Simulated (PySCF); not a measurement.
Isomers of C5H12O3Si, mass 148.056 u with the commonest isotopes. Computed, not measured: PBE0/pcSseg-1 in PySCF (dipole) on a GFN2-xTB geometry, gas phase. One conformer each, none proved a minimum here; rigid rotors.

Question: Order these by rotational constant B, largest first.
A. `[CH3:1][C@@H:2]1[O:3][CH2:4][O:5][SiH2:6][C@H:7]([CH3:8])[O:9]1` with C1–C2–O3–C4 137°, C2–O3–C4–O5 72°, O3–C4–O5–Si6 8°, C4–O5–Si6–C7 -60°
B. `[CH3:1][O:2][Si@@H:3]1[O:4][C@@H:5]([CH3:6])[C@@H:7]([CH3:8])[O:9]1` with C1–O2–Si3–O4 -98°, O2–Si3–O4–C5 -134°, Si3–O4–C5–C6 -94°, O4–C5–C7–C8 -151°, C5–C7–O9–Si3 15°
C. `[CH3:1][O:2][C:3]([CH3:4])([CH3:5])[SiH2:6][C:7](=[O:8])[OH:9]` with C1–O2–C3–C4 63°, O2–C3–Si6–C7 179°, C3–Si6–C7–O8 1°, Si6–C7–O9–H 180°

Answer: A (1446 MHz), B (907.6 MHz), C (747.6 MHz).

Question: Order these by rotational constant C, largest first.
A. `[CH3:1][O:2][C:3]([CH3:4])([CH3:5])[SiH2:6][C:7](=[O:8])[OH:9]` with C1–O2–C3–C4 63°, O2–C3–Si6–C7 179°, C3–Si6–C7–O8 1°, Si6–C7–O9–H 180°
B. `[CH3:1][O:2][Si@@H:3]1[O:4][C@@H:5]([CH3:6])[C@@H:7]([CH3:8])[O:9]1` with C1–O2–Si3–O4 -98°, O2–Si3–O4–C5 -134°, Si3–O4–C5–C6 -94°, O4–C5–C7–C8 -151°, C5–C7–O9–Si3 15°
C. `[CH3:1][C@@H:2]1[O:3][CH2:4][O:5][SiH2:6][C@H:7]([CH3:8])[O:9]1` with C1–C2–O3–C4 137°, C2–O3–C4–O5 72°, O3–C4–O5–Si6 8°, C4–O5–Si6–C7 -60°

Answer: C (840.9 MHz), B (773.9 MHz), A (683.0 MHz).

Question: Order these by radius of gyration √(Σ m r²/M), smallest first.
A. `[CH3:1][O:2][Si@@H:3]1[O:4][C@@H:5]([CH3:6])[C@@H:7]([CH3:8])[O:9]1` with C1–O2–Si3–O4 -98°, O2–Si3–O4–C5 -134°, Si3–O4–C5–C6 -94°, O4–C5–C7–C8 -151°, C5–C7–O9–Si3 15°
B. `[CH3:1][O:2][C:3]([CH3:4])([CH3:5])[SiH2:6][C:7](=[O:8])[OH:9]` with C1–O2–C3–C4 63°, O2–C3–Si6–C7 179°, C3–Si6–C7–O8 1°, Si6–C7–O9–H 180°
C. `[CH3:1][C@@H:2]1[O:3][CH2:4][O:5][SiH2:6][C@H:7]([CH3:8])[O:9]1` with C1–C2–O3–C4 137°, C2–O3–C4–O5 72°, O3–C4–O5–Si6 8°, C4–O5–Si6–C7 -60°

Answer: C (2.053 Å), A (2.155 Å), B (2.321 Å).

| SMILES | point group | Ia (u·Å²) | Ib (u·Å²) | Ic (u·Å²) | κ | μa (D) | μb (D) | μc (D) |
| --- | --- | --- | --- | --- | --- | --- | --- | --- |
| CO[Si@@H]1O[C@@H](C)[C@@H](C)O1 | C1 | 164.89 | 556.83 | 653.04 | -0.88 | 0.20 | 0.81 | 0.37 |
| COC(C)(C)[SiH2]C(=O)O | near Cs | 179.36 | 676.03 | 739.92 | -0.94 | 0.53 | 0.10 | 0.04 |
| C[C@@H]1OCO[SiH2][C@H](C)O1 | C1 | 297.15 | 349.40 | 601.01 | 0.41 | 0.29 | 0.41 | 1.20 |

Run times: 3 timed runs behind this (PBE0/pcSseg-1 NMR shielding; inputs of 21 atoms) needed 40 to 51 s of wall time each, on one thread of Arm Neoverse V1 or Intel Xeon 6975P-C. The hosts were shared with other jobs.
